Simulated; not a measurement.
Gas-phase electronic energies from the program, PBE0-D4/def2-TZVP geometries. CBS: MP2 limit from def2 TZ/QZ plus the TZ coupled-cluster correction, frozen cores. DFT in def2-TZVPP. B3LYP here is the variant with VWN-RPA as its local correlation; programs differ in this. Each species was taken in one conformer, which may not be the lowest.

Consider the redistribution: `O[SiH](Cl)O[SiH2]Cl` + `CO[Si](O)(F)F` → `O[SiH](Cl)O[Si](O)(F)F` + `CO[SiH2]Cl`.

`O[SiH](Cl)O[SiH2]Cl`:

```xyz
10

O     1.196    1.754    0.609
Si    0.918    0.833   -0.696
Cl   -0.573    1.644   -1.847
O     0.451   -0.677   -0.299
Si   -0.810   -1.477    0.348
Cl   -1.659   -0.317    1.822
H     0.476    1.916    1.223
H     2.163    0.767   -1.466
H    -0.312   -2.716    0.973
H    -1.851   -1.728   -0.668
```

`CO[Si](O)(F)F`:

Z-matrix (Å, degrees):
```
C
O 1 1.416
H 1 1.094 2 111.2
H 1 1.093 2 110.8 3 -121.6
H 1 1.090 2 107.9 3 119.4
Si 2 1.609 1 126.0 3 51.5
F 6 1.583 2 109.4 1 -49.7
O 6 1.610 2 110.4 1 -173.4
F 6 1.576 2 112.3 1 66.9
H 8 0.957 6 118.5 2 37.0
```

`O[SiH](Cl)O[Si](O)(F)F`:

Cartesian coordinates in Å:
```
O 1.719 0.237 1.258
Si 0.158 0.105 1.673
Cl -0.672 1.937 2.039
O -0.712 -0.581 0.466
Si -0.766 -0.529 -1.134
O 0.541 0.287 -1.640
F -0.791 -1.990 -1.719
F -2.088 0.161 -1.640
H 1.916 0.587 0.385
H 0.062 -0.723 2.878
H 0.633 0.509 -2.567
```

`CO[SiH2]Cl`:

```xyz
9

C     0.101    0.588   -1.247
O     0.425   -0.528   -0.444
Si   -0.090   -0.742    1.083
Cl    0.613    0.748    2.315
H     0.443    0.385   -2.262
H     0.599    1.490   -0.879
H    -0.980    0.765   -1.269
H     0.458   -2.032    1.540
H    -1.569   -0.675    1.164
```

| level | ΔE (kJ/mol) | difference from CCSD(T)/CBS |
| --- | --- | --- |
| PBE-D4 | -4.1 | -1.5 |
| r2SCAN-D4 | -3.8 | -1.2 |
| PBE | -4.1 | -1.5 |
| PBE0 | -3.5 | -0.9 |
| B3LYP | -3.3 | -0.7 |
| SCS-MP2/def2-TZVPP | -2.7 | -0.1 |
| CCSD/def2-TZVPP | -3.2 | -0.6 |
| MP2/def2-QZVPP | -2.7 | -0.1 |
| HF/CBS(def2) | -1.3 | 1.3 |
| MP2/CBS(def2) | -2.3 | 0.3 |
| CCSD(T)/CBS | -2.6 | 0 |

Largest T1 diagnostic among the species: 0.011.

CCSD(T)/CBS has its own doubt, a few kJ/mol and more with outer-core shells, so smaller differences from it don't rank the levels.

Wall-clock times of runs on species here (9 to 11 atoms): PBE-D4/def2-TZVPP single point (4 runs), 1.9 to 6.5 s each on 2 to 4 threads, plus one NVIDIA H100 GPU for one of the runs; PBE0-D4/def2-TZVPP single point (4 runs), 1.6 to 11 s each on 2 to 4 threads, plus one NVIDIA H100 GPU for one of the runs; PBE0-D4/def2-TZVP relaxation (4 runs), 26 to 55 s each on 2 to 4 threads, plus one NVIDIA H100 GPU for 2 of the runs; PBE0-D4/def2-TZVP vibrational analysis (3 runs), 1.7 to 2 min each on 2 to 4 threads, plus one NVIDIA H100 GPU for one of the runs. They ran on AMD EPYC 7R13 or Arm Neoverse V2 (where recorded). Some hosts and some GPUs were shared with other jobs. The program was a development build.
